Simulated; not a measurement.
Charge is removed step by step from the 3s level of the americium ion Am83+, starting from [Ne] 3s2. Method: scalar-relativistic Kohn-Sham, PBE, spin-unpolarised, spherical densities, finite nucleus; Fermi nuclear charge, rms radius 5.9048 fm; computed with a radial shooting solver on a logarithmic mesh with Libxc functionals.

removed (e),E - E(0) (eV),eigenvalue (eV),E minus straight line (eV)
0,0.000,-12980.1,0.000
0.125,1623.2,-13001.7,-9.469
0.25,3249.0,-13023.2,-16.229
0.375,4877.6,-13044.8,-20.282
0.5,6508.9,-13066.3,-21.631
0.625,8142.9,-13087.8,-20.278
0.75,9779.6,-13109.3,-16.221
0.875,11419.0,-13130.8,-9.463
1,13061.1,-13152.4,0.000

Removing the whole electron costs 13061.1 eV by Delta-SCF, against 12980.1 eV from minus the eigenvalue at the starting occupation. Slater's transition state (half an electron removed) gives 13066.3 eV. Integrating minus the eigenvalue over the occupation (Janak's theorem) gives 13066.3 eV. In this scalar-relativistic scheme the density is built from large components alone, so the theorem holds only approximately. The mean slope of the eigenvalue, de/dn, is 172 eV per electron. Ionisation energy of Am83+ in the NIST Atomic Spectra Database: 13000 eV (theoretical).

Beside tabulated values, note that spin-unpolarised runs miss the spin-polarisation part of the exchange energy of open shells, and scalar-relativistic runs lack spin-orbit coupling.

Run times: 9 timed runs behind this took 0.05 to 0.06 s of wall time each (median 0.06 s), on one thread (processor not recorded).
